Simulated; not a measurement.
The numbers below are computed, except where a source is named.
The silver ion Ag3+, configuration [Kr] 4d6 5d2 (not the ground configuration).

Level of theory: Dirac Kohn-Sham, PBE, spin-unpolarised, spherical densities, point nucleus; open shells fill j = l - 1/2 first (a radial shooting solver on a logarithmic mesh with Libxc functionals).

Energy parts (hartree):
total: -5312.29356
kinetic: 5560.15715
electron-nucleus: -12793.16860
Hartree: 2067.96308
exchange-correlation: -147.24519

Orbitals (lengths in bohr, moments of r in powers of bohr; <r^-3> diverges for s and p1/2):
orbital	occ.	eigenvalue (hartree)	<r^-3>
1s1/2	2	-932.5119	-
2s1/2	2	-139.1454	-
2p1/2	2	-129.4569	-
2p3/2	4	-123.0141	3495
3s1/2	2	-27.28506	-
3p1/2	2	-23.43326	-
3p3/2	4	-22.29505	627.9
3d3/2	4	-15.48197	96.50
3d5/2	6	-15.25260	90.84
4s1/2	2	-5.56800	-
4p1/2	2	-4.32977	-
4p3/2	4	-4.13036	110.3
4d3/2	4	-2.18969	12.07
4d5/2	2	-2.16159	11.31
5d3/2	2	-0.69023	1.586
5d5/2	0	-0.68653	1.501

The highest occupied level is 5d3/2 at -18.782 eV. The density falls to 0.001 e/bohr^3 at r = 4.69 bohr.

Time and hardware: the run behind this took 0.15 s of wall time on one thread (processor not recorded).
